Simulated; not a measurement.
Values are calculated unless marked as measured or tabulated.
Species: Md3.5+. Configuration: [Rn] 5f10.5 7p1 (fractional occupations, a model configuration).

Code: a radial shooting solver on a logarithmic mesh with Libxc functionals. Model: scalar-relativistic Kohn-Sham, BLYP, spin-unpolarised, spherical densities, point nucleus.

Energy parts (Ry):
part                        energy
total                  -71304.0607
kinetic                 88189.2797
electron-nucleus      -184179.6737
Hartree                 25808.1183
exchange-correlation    -1121.7850

Orbitals (lengths in bohr, moments of r in powers of bohr):
\begin{tabular}{lrrr}
orbital & occ. & eigenvalue (Ry) & <r> \\ \hline
1s & 2 & -10786.25 & 0.01176 \\
2s & 2 & -2095.724 & 0.04938 \\
2p & 6 & -1671.941 & 0.04751 \\
3s & 2 & -546.9803 & 0.1278 \\
3p & 6 & -431.9826 & 0.1346 \\
3d & 10 & -347.4718 & 0.1231 \\
4s & 2 & -149.2269 & 0.2743 \\
4p & 6 & -111.8827 & 0.3003 \\
4d & 10 & -79.68213 & 0.3102 \\
4f & 14 & -47.32886 & 0.2995 \\
5s & 2 & -37.22647 & 0.5546 \\
5p & 6 & -25.20090 & 0.6307 \\
5d & 10 & -14.07817 & 0.7249 \\
6s & 2 & -7.91422 & 1.191 \\
6p & 6 & -4.96282 & 1.472 \\
5f & 10.5 & -3.87641 & 0.9858 \\
7p & 1 & -1.76054 & 3.342 \\
\end{tabular}

The highest occupied level is 7p at -23.953 eV. The density falls to 0.001 e/bohr^3 at r = 4.27 bohr. Summed over all electrons, <r^2> = 55.25 bohr^2, which gives a Langevin (diamagnetic) susceptibility term of -43.8 x 10^-6 cm^3/mol.

The calculation behind this needed 0.44 s on one thread (processor not recorded).
